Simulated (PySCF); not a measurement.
## Vertical ionisation of several complexes

Computed with PySCF 2.14.0, PBE0, def2-SVP on the ligands and scalar-relativistic core potentials on the metal (def2; Stuttgart 1997 for actinides; CRENBL for Ra), no spin-orbit coupling, vacuum. One electron is taken off at the relaxed geometry; the lower of the one or two spin states computed is given. Charges are Mulliken's.

```json
{"compound": "[Pb(CO)]2+", "state": "singlet", "point group": "C∞v", "M–first ligand (Å)": "2.673", "ionisation energy (eV)": "25.24", "−ε(HOMO) (eV)": "22.58", "state after": "doublet", "change of charge on M (e)": "0.31", "spin on M after (e)": "0.15"}
{"compound": "[CeH2]2+", "state": "singlet", "point group": "D∞h", "M–first ligand (Å)": "1.867", "ionisation energy (eV)": "22.02", "−ε(HOMO) (eV)": "19.36", "state after": "doublet", "change of charge on M (e)": "0.36", "spin on M after (e)": "0.91"}
{"compound": "[Pb(H2O)3]2+", "state": "singlet", "point group": "D3", "M–first ligand (Å)": "2.463", "ionisation energy (eV)": "21.00", "−ε(HOMO) (eV)": "18.94", "state after": "doublet", "change of charge on M (e)": "0.14", "spin on M after (e)": "-0.03"}
{"compound": "[Hf(NC)2]2+", "state": "singlet", "point group": "C2v", "M–first ligand (Å)": "1.918", "ionisation energy (eV)": "21.12", "−ε(HOMO) (eV)": "19.05", "state after": "doublet", "change of charge on M (e)": "0.27", "spin on M after (e)": "-0.04"}
{"compound": "[OsO3(H2O)]2+", "state": "singlet", "point group": "Cs", "M–first ligand (Å)": "1.658", "ionisation energy (eV)": "25.22", "−ε(HOMO) (eV)": "23.11", "state after": "doublet", "change of charge on M (e)": "0.13", "spin on M after (e)": "-0.22"}
```

What follows for compound [La(mal)]2+, state singlet, point group C2v, M–first ligand (Å) 2.189?

ionisation energy (eV): 18.50, −ε(HOMO) (eV): 16.45, state after: doublet, change of charge on M (e): 0.27, spin on M after (e): 0.02.

One start shape was tried for each compound. Distances are means of the shortest metal–ligand contacts. Open shells may have lower solutions than those found. Unstable modes were found for [Pb(H2O)3]2+, [OsO3(H2O)]2+. Ligands: NC cyanide bound by N, mal malondialdehyde enolate.

Cost: 18 timed runs behind this (inputs of 3 to 10 atoms) took 0.7 to 63 s of wall time each (median 9.4 s), on 2 threads of various AMD EPYC, Arm Neoverse and Intel Xeon processors. The hosts were shared, so the times are rough.
